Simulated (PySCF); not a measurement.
# `CCC[C@@H]1C[C@H]1[O-]`: 4 charge schemes on one density

Species: C₆H₁₁O (charge -1).
Z-matrix (Å and degrees, GFN2-xTB geometry), rows numbered from 1:
```
C 
C   1  1.5251
C   2  1.5289  1  112.62
C   3  1.5101  2  111.42  1  -176.57
C   4  1.5172  3  119.04  2   158.96
C   4  1.5428  3  122.19  2    87.22
O   6  1.2842  4  125.08  5   113.61
H   1  1.0889  2  110.36  3    60.22
H   1  1.0900  2  110.56  3   -59.39
H   1  1.0900  2  111.05  3  -179.62
H   2  1.0911  1  109.92  3  -120.67
H   2  1.0933  1  109.41  3   121.52
H   3  1.0947  2  108.96  1   -56.46
H   3  1.1029  2  109.04  1    60.30
H   4  1.0872  3  113.59  2   -60.88
H   5  1.0832  4  116.79  6  -109.77
H   5  1.0865  4  117.16  6   110.74
H   6  1.1332  4  108.98  5  -100.83
```

Density: PBE0/pcSseg-1 (PySCF); schemes: Mulliken, IAO, Hirshfeld and ESP-fitted. Isolated species at its GFN2-xTB geometry (one conformer only). The pcSseg-1 basis has no diffuse functions, a weakness for an anion. The HOMO energy is positive at this level (+0.87 eV), so the outermost electrons may be held by the finite basis alone.

**Question.** Give the atomic charges in each scheme.

**Answer.** In e:

| atom | environment | Mulliken | IAO | Hirshfeld | ESP-fitted |
| --- | --- | --- | --- | --- | --- |
| C1 | methyl carbon | -0.260 | -0.414 | -0.129 | -0.313 |
| C2 | chain CH2 carbon | -0.262 | -0.242 | -0.071 | +0.297 |
| C3 | chain CH2 carbon | -0.150 | -0.239 | -0.080 | -0.261 |
| C4 | three-membered-ring carbon | -0.320 | -0.216 | -0.094 | -0.185 |
| C5 | three-membered-ring carbon | -0.233 | -0.393 | -0.168 | -0.520 |
| C6 | sp3 carbon bound to oxygen | +0.189 | +0.170 | -0.030 | +0.445 |
| O7 | alkoxide oxygen | -0.681 | -0.795 | -0.545 | -0.836 |
| H8 | methyl hydrogen | +0.092 | +0.126 | +0.028 | +0.051 |
| H9 | methyl hydrogen | +0.084 | +0.121 | +0.024 | +0.045 |
| H10 | methyl hydrogen | +0.086 | +0.119 | +0.022 | +0.041 |
| H11 | methylene hydrogen | +0.125 | +0.138 | +0.035 | -0.044 |
| H12 | methylene hydrogen | +0.091 | +0.116 | +0.025 | -0.056 |
| H13 | methylene hydrogen | +0.075 | +0.110 | +0.019 | +0.096 |
| H14 | methylene hydrogen | +0.061 | +0.088 | +0.003 | +0.034 |
| H15 | methine hydrogen | +0.056 | +0.107 | +0.008 | +0.097 |
| H16 | methylene hydrogen | +0.057 | +0.112 | +0.001 | +0.128 |
| H17 | methylene hydrogen | +0.042 | +0.092 | -0.007 | +0.073 |
| H18 | methine hydrogen | -0.051 | -0.001 | -0.041 | -0.093 |

Mean size of the charges over all atoms: ESP-fitted 0.201 e, IAO 0.200 e, Mulliken 0.162 e, Hirshfeld 0.074 e. Each set sums to the total charge, -1, to within 0.001 e. The ESP scheme is a least-squares fit of atom-centred charges to the potential on four shells outside the van der Waals surface, with the total charge fixed. The Hirshfeld scheme weights the molecular density at each point by an atom's share of the summed free-atom densities.

Lowest charge. All schemes agree: Mulliken O7 (-0.681); IAO O7 (-0.795); Hirshfeld O7 (-0.545); ESP-fitted O7 (-0.836).

Highest charge. The schemes don't all agree: Mulliken C6 (+0.189); IAO C6 (+0.170); Hirshfeld H11 (+0.035); ESP-fitted C6 (+0.445).

**Question.** How many electrons does the Hirshfeld scheme count on C3?

**Answer.** Z − q = 6 − (-0.080) = 6.080.

**Question.** How closely do the schemes follow one another over all atoms?

**Answer.** Correlation coefficient and root-mean-square difference: Mulliken with IAO 0.97, 0.074 e; IAO with Hirshfeld 0.92, 0.149 e; Mulliken with Hirshfeld 0.90, 0.110 e; IAO with ESP-fitted 0.82, 0.165 e; Hirshfeld with ESP-fitted 0.79, 0.197 e; Mulliken with ESP-fitted 0.78, 0.180 e.

**Question.** Sum the charges by element, for elements with more than one atom.

**Answer.** 
| element | atoms | Mulliken | IAO | Hirshfeld | ESP-fitted |
| --- | --- | --- | --- | --- | --- |
| C | 6 | -1.036 | -1.334 | -0.572 | -0.536 |
| H | 11 | +0.718 | +1.129 | +0.117 | +0.372 |

The run behind these numbers computed NMR shieldings as well. Time: 26 s wall; peak memory 0.80 GiB. Hardware: AMD EPYC 7B13, one thread, no GPU (shared host).
